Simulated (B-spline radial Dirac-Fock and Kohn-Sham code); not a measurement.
## Electron momentum distribution of Am: Compton profiles

System: the Am atom, [Rn] 5f7 7s2.

Method: the impulse approximation on relativistic Hartree-Fock (Dirac-Fock) wave functions, averaged over the configuration. Computed with a radial B-spline solver. pz is in atomic units of momentum; subshell profiles are per electron, for a selection of subshells; open shells are spread over both j values by their weights.

```csv
pz,J total,J 2p3/2,J 3s1/2,J 5s1/2,J 7s1/2,tabulated J
0,14.07,0.0147,0.0557,0.222,1.97,14.1
0.1,13.47,0.0147,0.0556,0.222,1.68,13.5
0.2,12.17,0.0147,0.0556,0.220,1.06,12.2
0.3,10.98,0.0147,0.0556,0.217,0.511,11.0
0.4,10.21,0.0147,0.0555,0.213,0.207,10.2
0.5,9.769,0.0147,0.0554,0.208,0.0910,9.76
0.6,9.446,0.0147,0.0554,0.201,0.0631,9.44
0.8,8.790,0.0147,0.0551,0.187,0.0592,8.77
1,8.059,0.0147,0.0548,0.169,0.0446,8.04
1.2,7.372,0.0147,0.0545,0.150,0.0262,7.36
1.4,6.799,0.0147,0.0540,0.131,0.0134,6.79
1.6,6.342,0.0147,0.0535,0.112,0.00679,6.34
1.8,5.971,0.0147,0.0530,0.0942,0.00417,5.97
2,5.650,0.0147,0.0524,0.0782,0.00345,5.65
2.5,4.918,0.0147,0.0506,0.0480,0.00326,4.92
3,4.215,0.0147,0.0486,0.0317,0.00239,4.22
4,3.089,0.0147,0.0437,0.0241,0.000681,3.09
5,2.453,0.0147,0.0382,0.0230,0.000361,2.45
7,1.816,0.0146,0.0269,0.0105,0.000243,1.82
10,1.139,0.0144,0.0135,0.00311,4.74e-05,1.10
15,0.5661,0.0135,0.00491,0.00177,2.81e-05,0.570
20,0.3253,0.0119,0.00426,0.000399,6.08e-06,0.330
30,0.1321,0.00768,0.00258,0.000250,3.56e-06,0.130
40,0.06402,0.00424,0.000747,8.29e-05,1.20e-06,0.0640
60,0.02119,0.00109,0.000134,9.46e-06,< 1e-6,0.0210
100,0.005118,9.10e-05,9.06e-05,6.38e-06,< 1e-6,0.00510
```

J(0) = 14.07. The 7s1/2 subshell gives the largest part, 28 %.

Mean momentum ⟨p⟩ by subshell (a.u.): 1s1/2 119, 2s1/2 42.1, 2p1/2 54.4, 2p3/2 42.9, 3s1/2 20.7, 3p1/2 24.7, 3p3/2 21.2, 3d3/2 25.5, 3d5/2 24.5, 4s1/2 11.1, 4p1/2 12.5, 4p3/2 11.1, 4d3/2 12.5, 4d5/2 12.1, 4f5/2 13.3, 4f7/2 13.1, 5s1/2 5.61, 5p1/2 6.04, 5p3/2 5.37, 5d3/2 5.46, 5d5/2 5.26, 5f5/2 4.00, 5f7/2 3.87, 6s1/2 2.33, 6p1/2 2.35, 6p3/2 1.95, 7s1/2 0.538.

Tabulated profile: Biggs, Mendelsohn and Mann, At. Data Nucl. Data Tables 16, 201 (1975), a Hartree-Fock calculation.
